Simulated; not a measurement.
Reactions of C3H9AlO2 (`C[CH](C)[Al]([OH])[OH]`).

Isolated molecules relaxed with PBE0-D4/def2-TZVP; ΔE leaves out vibrations. CCSD(T)/CBS is the MP2 limit (def2-TZVPP, def2-QZVPP) plus CCSD(T) − MP2 in def2-TZVPP, frozen cores. This one scheme is used for every species. Functionals use def2-TZVPP. B3LYP here is the variant with VWN-RPA as its local correlation; programs differ in this. For Br outer-core shells are correlated without core-valence functions, which leaves a few kJ/mol of doubt a bond. Scalar relativity is left out up to krypton. One conformer a species, not always the lowest.

```tsv
reaction	B3LYP-D4 (kJ/mol)	r2SCAN-D4 (kJ/mol)
`C[CH](C)[Al]([OH])[OH]` + `CNCO` → `CN(C)CO` + `C[CH2][Al]([OH])[OH]`	6	5
`C[CH](C)[Al]([OH])[OH]` + `[OH][AlH2]` → `CC(C)[O][AlH2]` + `[OH][AlH][OH]`	46	49
`C[CH](C)[Al]([OH])[OH]` + H₂S → `[OH][Al]([OH])[SH]` + `CCC`	-128	-134
`C[CH](C)[Al]([OH])[OH]` + `F[SiH](S)S` → `CS[SiH](F)S` + `C[CH2][Al]([OH])[OH]`	-4	-3
`C[CH](C)[Al]([OH])[OH]` + `OB(S)Cl` → `CC(C)OB(S)Cl` + `[OH][AlH][OH]`	37	40
`C[CH](C)[Al]([OH])[OH]` + HBr → `[OH][Al]([OH])[Br]` + `CCC`	-179	-186
`C[CH](C)[Al]([OH])[OH]` + `CCCN` → `CCCCN` + `C[CH2][Al]([OH])[OH]`	-7	-7
```

Give the CCSD(T)/CBS values in the same order. (Best estimate.)

The calculation gave: 7, 53, -131, -1, 40, -183, -7 kJ/mol.

Largest T1 diagnostic: 0.012, for `[OH][AlH][OH]`.

Wall-clock times of runs on species here (2 to 16 atoms): PBE0-D4/def2-TZVPP single point (18 runs), 0.25 to 14 s each on 2 to 4 threads, plus one NVIDIA H100 GPU for 2 of the runs; PBE0-D4/def2-TZVP vibrational analysis (14 runs), 2.9 s to 4.1 min each on 2 to 4 threads. They ran on various AMD EPYC, Arm Neoverse and Intel Xeon processors (where recorded). Some hosts and some GPUs were shared, so the times are rough. The program was a development build.
